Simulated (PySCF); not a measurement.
# What settings do to a single point of Dy(NC)3

The sound run of Dy(NC)3 (singlet in the valence; each metal's 4f electrons, 9 of them, lie in its core potential, out of spins and levels) uses PySCF 2.14.0, RKS r2SCAN, Dy lcecp-1-SVP with ECP55, N def2-SVP, C def2-SVP; non-relativistic Hamiltonian with scalar-relativistic core potentials where named; density fitting; no spin-orbit coupling, grid (50, 194), threshold 1e-8 Eh and 55 cycles, at the relaxed geometry:

```xyz
7

Dy    0.0000    0.0000    0.0000
N     2.2044    0.0000    0.0000
C     3.3956    0.0001    0.0000
N    -1.1022    1.9091    0.0000
C    -1.6978    2.9406    0.0000
N    -1.1022   -1.9091    0.0000
C    -1.6977   -2.9407    0.0000
```

There Dy1 has a Mulliken charge of 1.38 e and the dipole about the centre of mass is 0.00 D. Each run below changes one thing and starts from free metal ions and neutral atoms unless it says otherwise; with 55 cycles, smearing, a level shift and second-order steps follow where DIIS fails, and their cycles count. Energy shifts count from the sound run. On f atoms grids over 110 angular points are at least (60, 302).

```json
{"change": "all coordinates × 0.94", "outcome": "converged", "cycles": "8", "energy shift (eV)": "1.45", "largest force component (eV/Å)": "9.49", "charge on Dy1 (e)": "1.24", "dipole about the centre of mass (D)": "0.00"}
{"change": "threshold 0.001", "outcome": "converged", "cycles": "5", "energy shift (eV)": "0.0043", "largest force component (eV/Å)": "0.09", "charge on Dy1 (e)": "1.37", "dipole about the centre of mass (D)": "0.00"}
{"change": "cycle limit 5", "outcome": "not converged", "cycles": "5", "energy shift (eV)": "–", "largest force component (eV/Å)": "–", "charge on Dy1 (e)": "–", "dipole about the centre of mass (D)": "–"}
{"change": "charge changed by -3, spin kept, limit 75 cycles", "outcome": "refused", "cycles": "–", "energy shift (eV)": "–", "largest force component (eV/Å)": "–", "charge on Dy1 (e)": "–", "dipole about the centre of mass (D)": "–"}
```

(1) How does the run with this change end: grid (99, 590)?

Forces carry noise of the integration grid, about 0.01 to 0.03 eV/Å.

No frequency check is given that shows the relaxed geometry to be a minimum. An lcecp potential fixes the number of 4f electrons, so in runs with it no electron can move into or out of that shell.

Results:

(1) outcome converged, cycles 8, energy shift (eV) -0.0111, largest force component (eV/Å) 0.01, charge on Dy1 (e) 1.38, dipole about the centre of mass (D) 0.00.

Cost: 6 of the runs behind this (PySCF; inputs of 7 atoms; 1 unconverged or failed) lasted 2.4 to 30 s of wall time each (median 11 s), on 2 threads of Arm Neoverse V2. The hosts were shared with other jobs, which can slow a run.
